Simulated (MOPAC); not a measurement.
MOPAC input (PM3):

```
PM3 FORCE THERMO(298,298) PRECISE LET UHF MS=0.5 GEO-OK AUX(PRECISION=9) THREADS=1
H2As

As   -0.02111141 1   -0.04338063 1   -0.02485466 1
H    -0.02278299 1    1.44202007 1   -0.35224715 1
H     0.78715059 1    0.12863532 1    1.25214452 1
```

From the last part of the output:

```
     H    3   2.872406   0.219090   2.882569

          HEAT OF FORMATION =      33.153166 KCALS/MOLE

          ZERO POINT ENERGY       7.564 KCAL/MOL

           NORMAL COORDINATE ANALYSIS (Total motion = 1 Angstrom)

   Root No.       1         2         3

                 1 A1      2 A1      1 B2

                 862.0    2211.1    2217.9

           1   -0.0066   -0.0061   -0.0071
           2   -0.0071   -0.0066    0.0066
           3    0.0000    0.0000   -0.0000
           4   -0.0007    0.4955    0.4951
           5    0.4951   -0.0059    0.0000
           6   -0.0000    0.0000   -0.0000
           7    0.4939   -0.0409    0.0351
           8    0.0344    0.4938   -0.4939
           9   -0.0000   -0.0000    0.0000

           MASS-WEIGHTED COORDINATE ANALYSIS (NORMAL COORDINATES)

   Root No.       1         2         3

                 1 A1      2 A1      1 B2

                 862.0    2211.1    2217.9

           1   -0.0811   -0.0748   -0.0872
           2   -0.0871   -0.0803    0.0812
           3    0.0000    0.0000   -0.0000
           4   -0.0010    0.7028    0.7021
           5    0.7021   -0.0083    0.0000
           6   -0.0000    0.0000   -0.0000
           7    0.7004   -0.0581    0.0497
           8    0.0488    0.7004   -0.7003
           9   -0.0000   -0.0000    0.0000

          DESCRIPTION OF VIBRATIONS

 VIBRATION          1    1A1         ATOM PAIR     ENERGY CONTRIBUTION    RADIAL
 FREQUENCY           862.02         As1 -- H 3         +50.0% ( 50.7%)      1.0%
 TRANSITION DIPOLE   0.3842         As1 -- H 2         +50.0% ( 50.7%)      1.0%
 TRAVEL (Ang.)       0.3936
 REDUCED MASS        0.5048
 EFFECTIVE MASS      1.3029
 FORCE CONSTANT      0.2210

 VIBRATION          2    2A1         ATOM PAIR     ENERGY CONTRIBUTION    RADIAL
 FREQUENCY          2211.07         As1 -- H 2         +50.0% ( 70.8%)     99.2%
 TRANSITION DIPOLE   0.1873         As1 -- H 3         +50.0% ( 70.8%)     99.2%
 TRAVEL (Ang.)       0.2463
 REDUCED MASS        0.5027
 EFFECTIVE MASS      1.2028
 FORCE CONSTANT      1.4481

 VIBRATION          3    1B2         ATOM PAIR     ENERGY CONTRIBUTION    RADIAL
 FREQUENCY          2217.90         As1 -- H 3         +50.0% ( 70.6%)     99.0%
 TRANSITION DIPOLE   0.4965         As1 -- H 2         +50.0% ( 70.6%)     99.0%
 TRAVEL (Ang.)       0.2454
 REDUCED MASS        0.5048
 EFFECTIVE MASS      1.2379
 FORCE CONSTANT      1.4632

      SYMMETRY NUMBER FOR POINT-GROUP C2v =  2

          SYSTEM IS A GROUND STATE

 H2As

          MOLECULE IS NOT LINEAR

          THERE ARE  3 GENUINE VIBRATIONS IN THIS SYSTEM
          THIS THERMODYNAMICS CALCULATION IS LIMITED TO
          MOLECULES WHICH HAVE NO INTERNAL ROTATIONS

                    CALCULATED THERMODYNAMIC PROPERTIES
                                          *
   TEMP. (K)   PARTITION FUNCTION   H.O.F.    ENTHALPY  HEAT CAPACITY ENTROPY
                                   KCAL/MOL   CAL/MOLE    CAL/K/MOL  CAL/K/MOL

 298.00  VIB.     0.1016D+01                    39.2890     0.5636     0.1631
         ROT.     0.1880D+03                   888.2803     2.9808    13.3871
         INT.     0.1910D+03                   927.5693     3.5444    13.5502
         TRA.     0.6524D+27                  1480.4672     4.9680    38.9343
         TOT.                       33.153    2408.0364     8.5125    52.4845

   *: NOTE: HEATS OF FORMATION ARE RELATIVE TO THE
            ELEMENTS IN THEIR STANDARD STATE AT 298K
              (=  Standard Enthalpy of Formation).

            Hvib:  Zero-point energy is not included.
                   frequencies of less than zero cm-1 are not included.
            Hrot = (3/2)RT
            Htra = (3/2)RT + pV = (5/2)RT

            Heat capacity is Cp, not Cv

          For more information, see: HTTP://OpenMOPAC.net/Manual/thermochemistry.html

           FORCE CONSTANT IN CARTESIAN COORDINATES (Millidynes/A)

    ATOM   CHEMICAL       X               Y               Z
   NUMBER   SYMBOL  FORCE CONSTANT  FORCE CONSTANT  FORCE CONSTANT

      1      As        3.073691        3.072151        0.000557
      2       H        2.873732        0.217767        0.000238
      3       H        0.233538        2.857962        0.000238

 **********************
 *                    *
 * JOB ENDED NORMALLY *
 *                    *
 **********************

 == MOPAC DONE ==
```
